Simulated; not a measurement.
Isoelectronic series with 4 electrons, all held in the configuration [He] 2s2, which need not be the ground one along the series. Calculated with a radial shooting solver on a logarithmic mesh with Libxc functionals: scalar-relativistic Kohn-Sham, PBE, spin-polarised, spherical densities, finite nucleus; Fermi nuclear charge, rms radius of each element as measured or else 0.836 A^(1/3) + 0.57 fm. Total energies (hartree) and mean radii <r> (bohr):

Be: E (hartree) -14.63287; 2s 2.603; 1s 0.4208
Mg8+: E (hartree) -162.29726; 2s 0.5718; 1s 0.1297
Ca16+: E (hartree) -471.93346; 2s 0.3224; 1s 0.07627
Ni24+: E (hartree) -946.99458; 2s 0.2234; 1s 0.05374
Kr32+: E (hartree) -1592.96701; 2s 0.1700; 1s 0.04125
Ru40+: E (hartree) -2417.67398; 2s 0.1364; 1s 0.03327
Te48+: E (hartree) -3431.75713; 2s 0.1131; 1s 0.02768
Nd56+: E (hartree) -4649.4135; 2s 0.09590; 1s 0.02353
Er64+: E (hartree) -6089.3857; 2s 0.08257; 1s 0.02029
Os72+: E (hartree) -7776.8170; 2s 0.07185; 1s 0.01767
Po80+: E (hartree) -9745.4980; 2s 0.06296; 1s 0.01548
U88+: E (hartree) -12041.3205; 2s 0.05537; 1s 0.01361
Fm96+: E (hartree) -14731.4841; 2s 0.04875; 1s 0.01196
Hs104+: E (hartree) -17910.7312; 2s 0.04282; 1s 0.01048
Lv112+: E (hartree) -21720.1394; 2s 0.03741; 1s 0.009104

Timing: 15 timed runs behind this needed 0.04 to 0.06 s of wall time each (median 0.06 s), on one thread (processor not recorded).
